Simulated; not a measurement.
A set of 12 reactions (isomerisation), with CCSD(T)/CBS values in kJ/mol:

| reaction | ΔE |
| --- | --- |
| `BCC(C)N` → `CC(C)BN` | -200.1 |
| `C[CH](C)[SnH3]` → `[CH3][SnH]([CH3])[CH3]` | -73.8 |
| `O=C[SiH](Cl)O[SiH3]` → `Cl[SiH]1CO[SiH2]O1` | -173.9 |
| `CCB(C)F` → `CBCCF` | 230.8 |
| `C/C([SiH3])=C\F` → `CC(C)[Si]F` | -134.2 |
| `BC(B)C` → `BB(C)C` | -28.4 |
| `C[SiH]1C=CS1` → `C=CC([SiH3])=S` | 155.8 |
| `FCN[SiH3]` → `N[SiH2]CF` | -16.7 |
| `C[C](F)(Cl)[GeH3]` → `C[CH](Cl)[GeH2][F]` | -141.6 |
| `O=CNCF` → `NC1(F)CO1` | 111.6 |
| `[CH3][Al]([CH3])[CH2]O` → `CO[CH2][AlH][CH3]` | 82.4 |
| `N[SiH2]BF` → `FBN[SiH3]` | -167.1 |

Computed with an electronic-structure code on PBE0-D4/def2-TZVP structures; ΔE is electronic, products minus reactants. CBS: MP2 limit from def2 TZ/QZ plus the TZ coupled-cluster correction, frozen cores. This one scheme is used for every species. DFT in def2-TZVPP. B3LYP here is the variant with VWN-RPA as its local correlation; programs differ in this. def2 core potentials past Kr. For Ge, Sn outer-core shells are correlated without core-valence functions, which leaves a few kJ/mol of doubt a bond. Scalar relativity is left out up to krypton. One conformer a species, not always the lowest.

**Question.** Give the mean, mean absolute and largest difference (level minus CCSD(T)/CBS, kJ/mol) for: PBE0-D4, B3LYP-D4, ωB97X-V, r2SCAN, PBE0, B3LYP, MP2/def2-TZVPP, SCS-MP2/def2-TZVPP, CCSD/def2-TZVPP, CCSD(T)/def2-TZVPP, HF/def2-QZVPP, MP2/def2-QZVPP, HF/CBS(def2), MP2/CBS(def2). (Best estimate.)

**Answer.** The calculation gave: 
```tsv
level	mean	mean absolute	largest
PBE0-D4	2.6	6.8	16.1
B3LYP-D4	1.9	8.3	-16.1
ωB97X-V	2.6	6.5	13.1
r2SCAN	2.5	5.4	21.1
PBE0	2.6	6.7	16.1
B3LYP	2.0	8.3	18.3
MP2/def2-TZVPP	0.1	4.4	8.4
SCS-MP2/def2-TZVPP	1.0	4.9	7.6
CCSD/def2-TZVPP	0.7	2.5	8.3
CCSD(T)/def2-TZVPP	1.0	3.2	7.4
HF/def2-QZVPP	3.2	11.7	21.9
MP2/def2-QZVPP	-0.6	5.3	12.2
HF/CBS(def2)	3.1	11.7	21.7
MP2/CBS(def2)	-0.9	6.0	14.8
```

The largest T1 diagnostic in the set is 0.017, for `C=CC([SiH3])=S` (customary mark 0.02).

CCSD(T)/CBS is a level of theory with its own doubt, and the functionals carry their triple-zeta basis error, so these figures describe this set and don't rank the functionals.

Wall times of runs on species here (9 to 15 atoms): PBE0-D4/def2-TZVPP single point (24 runs), 1.6 to 7.5 s each on 2 to 4 threads; wB97X-V/def2-TZVPP single point (24 runs), 4.3 to 15 s each on 2 to 4 threads; CCSD(T)/def2-QZVPP single point, 37 s on one NVIDIA H100 GPU, with 2 threads; PBE0-D4/def2-TZVP vibrational analysis (16 runs), 58 s to 4.5 min each on 2 to 4 threads. They ran on various AMD EPYC, Arm Neoverse and Intel Xeon processors (where recorded). Some hosts and some GPUs were shared, so the times are rough. The program was a development build.
